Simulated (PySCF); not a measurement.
Isomers of C6H12O3Si, mass 160.056 u with the commonest isotopes. The calculation used PBE0/pcSseg-1 in PySCF (dipole) on a GFN2-xTB geometry, gas phase. One conformer each, none proved a minimum here; rigid rotors.

Question: Order these by out-of-plane moment Σ m c² = (Ia + Ib − Ic)/2, largest first.
A. `[CH2:1]=[CH:2][CH2:3][O:4][C:5](=[O:6])[C@@H:7]([CH3:8])[O:9][SiH3:10]` with C1–C2–C3–O4 -2°, C2–C3–O4–C5 -148°, C3–O4–C5–O6 0°, O4–C5–C7–C8 73°, C5–C7–O9–Si10 -24°
B. `[O:1]=[CH:2][CH2:3][O:4][C@@H:5]1[CH2:6][CH2:7][Si@H:8]([OH:9])[CH2:10]1` with O1–C2–C3–O4 -165°, C2–C3–O4–C5 73°, C3–O4–C5–C6 -159°, C7–Si8–O9–H -49°, O4–C5–C6–C7 -66°, C5–C6–C7–Si8 -33°, C6–C7–Si8–O9 125°, C7–Si8–C10–C5 22°
C. `[CH3:1][C@H:2]([O:3][SiH3:4])[C:5](=[O:6])[O:7][CH:8]1[CH2:9][CH2:10]1` with C1–C2–O3–Si4 -98°, C1–C2–C5–O6 105°, C2–C5–O7–C8 178°, C5–O7–C8–C9 157°
D. `[CH3:1][Si:2]1([CH3:3])[CH2:4][C@H:5]([O:6][CH:7]=[O:8])[CH2:9][O:10]1` with C4–C5–O6–C7 159°, C5–O6–C7–O8 0°, C1–Si2–C4–C5 -92°, Si2–C4–C5–O6 83°, C4–C5–C9–O10 36°, C5–C9–O10–Si2 -18°

Answer: D (75.16 u·Å²), B (67.36 u·Å²), A (52.72 u·Å²), C (43.06 u·Å²).

Question: Order these by radius of gyration √(Σ m r²/M), smallest first.
A. `[CH3:1][C@H:2]([O:3][SiH3:4])[C:5](=[O:6])[O:7][CH:8]1[CH2:9][CH2:10]1` with C1–C2–O3–Si4 -98°, C1–C2–C5–O6 105°, C2–C5–O7–C8 178°, C5–O7–C8–C9 157°
B. `[CH3:1][Si:2]1([CH3:3])[CH2:4][C@H:5]([O:6][CH:7]=[O:8])[CH2:9][O:10]1` with C4–C5–O6–C7 159°, C5–O6–C7–O8 0°, C1–Si2–C4–C5 -92°, Si2–C4–C5–O6 83°, C4–C5–C9–O10 36°, C5–C9–O10–Si2 -18°
C. `[CH2:1]=[CH:2][CH2:3][O:4][C:5](=[O:6])[C@@H:7]([CH3:8])[O:9][SiH3:10]` with C1–C2–C3–O4 -2°, C2–C3–O4–C5 -148°, C3–O4–C5–O6 0°, O4–C5–C7–C8 73°, C5–C7–O9–Si10 -24°
D. `[O:1]=[CH:2][CH2:3][O:4][C@@H:5]1[CH2:6][CH2:7][Si@H:8]([OH:9])[CH2:10]1` with O1–C2–C3–O4 -165°, C2–C3–O4–C5 73°, C3–O4–C5–C6 -159°, C7–Si8–O9–H -49°, O4–C5–C6–C7 -66°, C5–C6–C7–Si8 -33°, C6–C7–Si8–O9 125°, C7–Si8–C10–C5 22°

Answer: B (2.318 Å), D (2.478 Å), A (2.531 Å), C (2.567 Å).

Question: Order these by rotational constant A, largest first.
A. `[O:1]=[CH:2][CH2:3][O:4][C@@H:5]1[CH2:6][CH2:7][Si@H:8]([OH:9])[CH2:10]1` with O1–C2–C3–O4 -165°, C2–C3–O4–C5 73°, C3–O4–C5–C6 -159°, C7–Si8–O9–H -49°, O4–C5–C6–C7 -66°, C5–C6–C7–Si8 -33°, C6–C7–Si8–O9 125°, C7–Si8–C10–C5 22°
B. `[CH2:1]=[CH:2][CH2:3][O:4][C:5](=[O:6])[C@@H:7]([CH3:8])[O:9][SiH3:10]` with C1–C2–C3–O4 -2°, C2–C3–O4–C5 -148°, C3–O4–C5–O6 0°, O4–C5–C7–C8 73°, C5–C7–O9–Si10 -24°
C. `[CH3:1][C@H:2]([O:3][SiH3:4])[C:5](=[O:6])[O:7][CH:8]1[CH2:9][CH2:10]1` with C1–C2–O3–Si4 -98°, C1–C2–C5–O6 105°, C2–C5–O7–C8 178°, C5–O7–C8–C9 157°

Answer: C (2636 MHz), B (2473 MHz), A (2276 MHz).

| SMILES | point group | Ia (u·Å²) | Ib (u·Å²) | Ic (u·Å²) | κ | μa (D) | μb (D) | μc (D) |
| --- | --- | --- | --- | --- | --- | --- | --- | --- |
| O=CCO[C@@H]1CC[Si@H](O)C1 | C1 | 222.04 | 827.88 | 915.21 | -0.93 | 0.76 | 1.06 | 0.50 |
| C=CCOC(=O)[C@@H](C)O[SiH3] | C1 | 204.32 | 903.46 | 1002.35 | -0.94 | 3.20 | 0.89 | 0.88 |
| C[Si]1(C)C[C@H](OC=O)CO1 | C1 | 206.57 | 728.43 | 784.68 | -0.94 | 1.93 | 0.89 | 1.45 |
| C[C@H](O[SiH3])C(=O)OC1CC1 | C1 | 191.69 | 876.45 | 982.01 | -0.94 | 3.61 | 1.22 | 0.15 |

Run times: 4 timed runs behind this (PBE0/pcSseg-1 NMR shielding; inputs of 22 atoms) took 1.8 to 2.6 min of wall time each, on one thread of Arm Neoverse N1 (where recorded). Some hosts were shared, so the times are rough.
